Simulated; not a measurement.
`[CH3][AlH][CH]=O` + `BO` → `B[O][AlH][CH3]` + `C=O`  (ligand exchange at the Al–C bond)

Isolated molecules relaxed with PBE0-D4/def2-TZVP; ΔE leaves out vibrations. CCSD(T)/CBS adds triple-zeta CCSD(T) − MP2 to the extrapolated MP2 energy (def2 sets, frozen cores). This one scheme is used for every species. Each species was taken in one conformer, which may not be the lowest.

| level | ΔE (eV) |
| --- | --- |
| CCSD(T)/def2-SVP | -1.70 |
| CCSD/def2-TZVPP | -1.72 |

(1) What does CCSD(T)/CBS give? (Estimate.)

Largest T1 diagnostic among the species: 0.015.

## Answers

(1) Computed: -1.68 eV. The listed levels differ from it by -0.02, -0.04 eV.

From BLYP to BHLYP (50 % exact exchange), in def2-TZVPP and without D4, ΔE moves by −0.13 eV. In def2-TZVPP, CCSD(T) changes the Hartree–Fock value by +0.18 eV (the triples alone add +0.03 eV) and MP2 changes it by +0.12 eV.

CCSD(T)/CBS has its own doubt, a few kJ/mol and more with outer-core shells, so smaller differences from it don't rank the levels.

Wall times of runs on species here (4 to 10 atoms): CCSD(T)/def2-SVP single point (4 runs), 0.3 to 3.1 s each; PBE0-D4/def2-TZVP vibrational analysis (4 runs), 4 s to 2.2 min each. They ran on 2 threads of Arm Neoverse V1 (where recorded). Some hosts were shared with other jobs. The program was a development build.
